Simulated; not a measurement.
One change: `BrC1CO1` becomes `IC1CO1`.

PBE0-D4/def2-TZVP geometries, multiplicity 1.

Elements past krypton have def2 core potentials. Scalar relativity is left out up to krypton.

```json
{"property": "size of the dipole moment (B3LYP/def2-TZVPP) / D", "`BrC1CO1`": "2.18"}
{"property": "HOMO energy (PBE/def2-TZVPP) / eV", "`BrC1CO1`": "-6.68"}
{"property": "LUMO energy (B3LYP/def2-TZVPP) / eV", "`BrC1CO1`": "-0.31"}
{"property": "size of the dipole moment (ωB97M-V/def2-TZVPP) / D", "`BrC1CO1`": "2.18"}
{"property": "LUMO energy (PBE0/def2-TZVPP) / eV", "`BrC1CO1`": "-0.01"}
{"property": "HOMO–LUMO gap (PBE0/def2-TZVPP) / eV", "`BrC1CO1`": "8.01"}
```

(1) Give the same properties after the change, and the shifts. (An estimate is asked.)

Answers

(1) The calculation gave: 
| property | `IC1CO1` | shift |
| --- | --- | --- |
| size of the dipole moment (B3LYP/def2-TZVPP) / D | 2.04 | -0.14 |
| HOMO energy (PBE/def2-TZVPP) / eV | -6.25 | 0.43 |
| LUMO energy (B3LYP/def2-TZVPP) / eV | -1.18 | -0.87 |
| size of the dipole moment (ωB97M-V/def2-TZVPP) / D | 2.03 | -0.15 |
| LUMO energy (PBE0/def2-TZVPP) / eV | -0.92 | -0.91 |
| HOMO–LUMO gap (PBE0/def2-TZVPP) / eV | 6.51 | -1.50 |

With PBE0 the HOMO rises by 0.59 eV and the LUMO falls by 0.91 eV, so the gap narrows by about 1.50 eV. PBE moves the HOMO by 0.43 eV and ωB97M-V by 0.68 eV. Dipoles are sizes alone; their direction can turn.

B3LYP here is the variant with VWN-RPA as its local correlation; programs differ in this.

Spin–orbit coupling is left out; it splits and shifts lone-pair levels of the heavy atoms by tenths of an eV.

Positive LUMOs are unbound, so they and the gaps depend on the basis.

Wall-clock times of runs on species here (7 atoms): PBE0-D4/def2-TZVPP single point (2 runs), 3.1 to 3.4 s each; B97M-V/def2-TZVPP single point (2 runs), 12 s each; wB97M-V/def2-TZVPP single point (2 runs), 12 to 14 s each; PBE0-D4/def2-TZVP relaxation (2 runs), 28 to 31 s each; PBE0-D4/def2-TZVP vibrational analysis (2 runs), 1.9 to 2 min each. They ran on 2 threads of Arm Neoverse V1. The hosts were shared, so the times are rough. The program was a development build.
